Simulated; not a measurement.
Ra+, 87 electrons, occupied as [Rn] 7p1 (not the ground configuration).

Method: Dirac Kohn-Sham, PBE, spin-unpolarised, spherical densities, point nucleus; open shells are shared between the two j in proportion to 2j + 1; computed with a radial shooting solver on a logarithmic mesh with Libxc functionals.

Energy parts (eV):
total: -681644.24
kinetic: 817720.32
electron-nucleus: -1743922.08
Hartree: 256572.12
exchange-correlation: -12014.60

Orbitals (lengths in bohr, moments of r in powers of bohr; <r^-3> diverges for s and p1/2; r(max) is where P^2 peaks):
1s1/2: occ. 2; eigenvalue (eV) -104030.2; r(max) 0.008768; small-component weight 1.15e-01
2s1/2: occ. 2; eigenvalue (eV) -19103.34; r(max) 0.05186; small-component weight 2.69e-02
2p1/2: occ. 2; eigenvalue (eV) -18389.57; r(max) 0.03743; small-component weight 2.70e-02
2p3/2: occ. 4; eigenvalue (eV) -15312.88; <r^-3> 30080; r(max) 0.04586; small-component weight 2.32e-02
3s1/2: occ. 2; eigenvalue (eV) -4742.717; r(max) 0.1461; small-component weight 9.16e-03
3p1/2: occ. 2; eigenvalue (eV) -4419.769; r(max) 0.1356; small-component weight 9.10e-03
3p3/2: occ. 4; eigenvalue (eV) -3719.382; <r^-3> 7319; r(max) 0.1525; small-component weight 8.00e-03
3d3/2: occ. 4; eigenvalue (eV) -3201.512; <r^-3> 1296; r(max) 0.1177; small-component weight 7.89e-03
3d5/2: occ. 6; eigenvalue (eV) -3056.359; <r^-3> 1022; r(max) 0.1223; small-component weight 7.60e-03
4s1/2: occ. 2; eigenvalue (eV) -1168.561; r(max) 0.3264; small-component weight 3.26e-03
4p1/2: occ. 2; eigenvalue (eV) -1025.305; r(max) 0.3229; small-component weight 3.16e-03
4p3/2: occ. 4; eigenvalue (eV) -847.0110; <r^-3> 1879; r(max) 0.3561; small-component weight 2.73e-03
4d3/2: occ. 4; eigenvalue (eV) -616.9734; <r^-3> 308.2; r(max) 0.3450; small-component weight 2.52e-03
4d5/2: occ. 6; eigenvalue (eV) -583.8740; <r^-3> 236.9; r(max) 0.3548; small-component weight 2.42e-03
4f5/2: occ. 6; eigenvalue (eV) -282.7966; <r^-3> 56.29; r(max) 0.3060; small-component weight 2.07e-03
4f7/2: occ. 8; eigenvalue (eV) -274.5674; <r^-3> 52.96; r(max) 0.3103; small-component weight 2.03e-03
5s1/2: occ. 2; eigenvalue (eV) -248.3229; r(max) 0.6897; small-component weight 9.84e-04
5p1/2: occ. 2; eigenvalue (eV) -195.1356; r(max) 0.7143; small-component weight 8.92e-04
5p3/2: occ. 4; eigenvalue (eV) -156.0419; <r^-3> 409.3; r(max) 0.7868; small-component weight 7.52e-04
5d3/2: occ. 4; eigenvalue (eV) -79.0775; <r^-3> 52.65; r(max) 0.8678; small-component weight 5.66e-04
5d5/2: occ. 6; eigenvalue (eV) -73.5295; <r^-3> 39.85; r(max) 0.8930; small-component weight 5.36e-04
6s1/2: occ. 2; eigenvalue (eV) -41.6772; r(max) 1.521; small-component weight 2.17e-04
6p1/2: occ. 2; eigenvalue (eV) -27.5921; r(max) 1.688; small-component weight 1.67e-04
6p3/2: occ. 4; eigenvalue (eV) -21.8675; <r^-3> 58.02; r(max) 1.892; small-component weight 1.31e-04
7p1/2: occ. 0.333333; eigenvalue (eV) -5.8147; r(max) 4.770; small-component weight 2.18e-05
7p3/2: occ. 0.666667; eigenvalue (eV) -5.1791; <r^-3> 6.709; r(max) 5.284; small-component weight 1.84e-05

The highest occupied level is 7p3/2 at -5.179 eV. Summed over all electrons, <r^2> = 93.12 bohr^2, which gives a Langevin (diamagnetic) susceptibility term of -73.8 x 10^-6 cm^3/mol.

Cost: the calculation behind this took 0.26 s of wall time on one thread (processor not recorded).
